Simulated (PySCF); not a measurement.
A GIAO shielding run with PySCF (density fitting, scalar relativity only through the core potential, gas phase) on Cu(SMe2)I (C[S](C)->[Cu][I], C2H6CuIS):

```
$ OMP_NUM_THREADS=1 python probes_run.py task.json out

{"job": {"kind": "nmr", "xc": "B3LYP", "basis": {"default": "pcSseg-1", "Cu": "pcSseg-2", "I": "def2-TZVP"}, "pop": false}, "charge": 0, "multiplicity": 1}
Cu    -0.861035     0.557938    -1.864835
S     -0.737067     0.476767     0.342607
C      0.947716     1.044959     0.677503
C     -0.571624    -1.292770     0.676960
H      1.675439     0.512710     0.050294
H      1.178194     0.904458     1.743026
H      0.976236     2.116173     0.438194
H      0.207932    -1.743015     0.048066
H     -0.346928    -1.447036     1.741825
H     -1.539715    -1.753323     0.440061
I     -0.831078     0.537629    -4.262811
```

Hardware: 1 thread of an Intel Xeon, shared host.

(1) How large is the calculation?

(2) How long does it take, and how much memory does it need?

(3) And these other runs on the same molecule and hardware: GIAO shielding at PBE/pcSseg-1 (pcSseg-2 on Cu, def2-TZVP on I); GIAO shielding at PBE0/pcSseg-1 (pcSseg-2 on Cu, def2-TZVP on I)?

Results:

(1) 88 electrons, 211 basis functions and 1013 auxiliary functions.

(2) 88 s of wall time, with 18 SCF cycles and 5 response iterations; peak memory 1.1 GiB. Times on a shared host scatter by some tens of per cent.

(3) PBE/pcSseg-1 (pcSseg-2 on Cu, def2-TZVP on I): 211 functions, 3.1 min; PBE0/pcSseg-1 (pcSseg-2 on Cu, def2-TZVP on I): 211 functions, 2.2 min.
